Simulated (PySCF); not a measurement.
Al2F4H2, neutral, multiplicity 1. Atoms are numbered in the order given.

```xyz
8

Al     0.0000     0.0000     1.2650
Al     0.0000     0.0000    -1.2650
H      1.1805     0.0000     0.0000
F      0.0000     1.4568     2.0412
F      0.0000    -1.4568     2.0412
H     -1.1805     0.0000     0.0000
F      0.0000     1.4568    -2.0412
F      0.0000    -1.4568    -2.0412
```
Charge 0, spin multiplicity 1.

Coordinates come from a PBE0-D3(BJ)/def2-SVP optimisation. The isomer is the one that the SMILES or the coordinates give; other isomers of the formula were not compared.

Calculation: TDA-LC-ωPBE/def2-SVPD run with PySCF.

Vertical excitations. The molecule is in vacuum. State labels are in the subgroup D2h.

Computed UV-visible absorptions:
```csv
state,symmetry,energy (eV),λ (nm),f,main pairs
S1,B2g,8.03,154,0.000,HOMO→LUMO 89 %
S2,B1g,8.58,144,0.000,HOMO→LUMO+2 93 %
S3,B3u,9.21,135,0.083,HOMO→LUMO+1 72 %
S4,B2u,9.57,130,0.013,HOMO−1→LUMO 71 %
S5,B3g,9.67,128,0.000,"HOMO−3→LUMO 70 %, HOMO−1→LUMO+1 12 %"
S6,Au,9.73,127,0.000,"HOMO−5→LUMO 72 %, HOMO−4→LUMO+1 12 %"
S7,B1g,9.78,127,0.000,"HOMO−4→LUMO 73 %, HOMO−5→LUMO+1 11 %"
S8,B1u,9.79,127,0.239,HOMO−2→LUMO 74 %
S9,Ag,10.07,123,0.000,"HOMO−6→LUMO 68 %, HOMO−2→LUMO+1 11 %"
S10,B1u,10.31,120,0.485,HOMO→LUMO+3 80 %
T1,B2g,7.03,176,0,HOMO→LUMO 79 %
T2,B1g,7.92,157,0,HOMO→LUMO+2 90 %
T3,B1u,8.35,148,0,"HOMO→LUMO+3 52 %, HOMO−2→LUMO 22 %"
T4,B3u,8.38,148,0,"HOMO→LUMO+1 57 %, HOMO→LUMO+5 26 %"
```
Triplets are in the Tamm–Dancoff approximation.
